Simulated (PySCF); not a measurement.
Po: ionisation energy

Po [Xe] 4f14 5d10 6s2 6p4 (3P) → Po⁺ [Xe] 4f14 5d10 6s2 6p3 (4S), as a difference of total energies. All numbers are calculated (PySCF 2.14, a scalar-relativistic core potential, in aug-cc-pVDZ-PP with ECP60MDF (5s4p3d, 32 functions)). Correlated levels: valence: 5s2 5p6 5d10 frozen. The calculations carry no spin-orbit coupling.

```tsv
method	ionisation energy (eV)	difference from reference (eV)
UHF	7.237	-1.181
LDA	8.588	+0.170
PBE	8.275	-0.143
PBE0	8.258	-0.160
r2SCAN	8.225	-0.193
TPSSh	8.254	-0.164
B97-3	8.314	-0.104
r2SCANh	8.234	-0.184
MN15	8.261	-0.157
ROHF	7.222	-1.196
MP2 (valence)	7.670	-0.748
SCS-MP2 (valence)	7.683	-0.735
```

Reference: 8.418 eV (measured; NIST Atomic Spectra Database, ionization energies).

Spin-orbit coupling is strong in these open shells (close to jj coupling). The scalar numbers leave it out and a first-order estimate fails, so it can dominate the gap to the real levels.

Errors of the correlated levels include the incompleteness of this basis and the frozen core.
